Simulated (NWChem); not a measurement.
```csv
,SMILES,formula,geometry optimised at
A,C#C[Si@@H](F)[SiH3],C2H5FSi2,PBE0/def2-SVP
B,O[Se][SeH],H2Se2O,PBE0/def2-SVP
C,NC[Si](F)(F)F,CH4F3NSi,PBE0/def2-SVP
D,N[Si@@H](O)[SiH2]F,Si2NH6OF,PBE0/def2-SVP
```

**Question.** Rank by dipole moment, lowest first, as NWChem gives it at LDA (Slater exchange, PW92)/6-31G*. Flexible species stand in one conformer each, which need not be the lowest.

**Answer.** B (0.75 D), C (1.34 D), A (1.69 D), D (2.05 D)
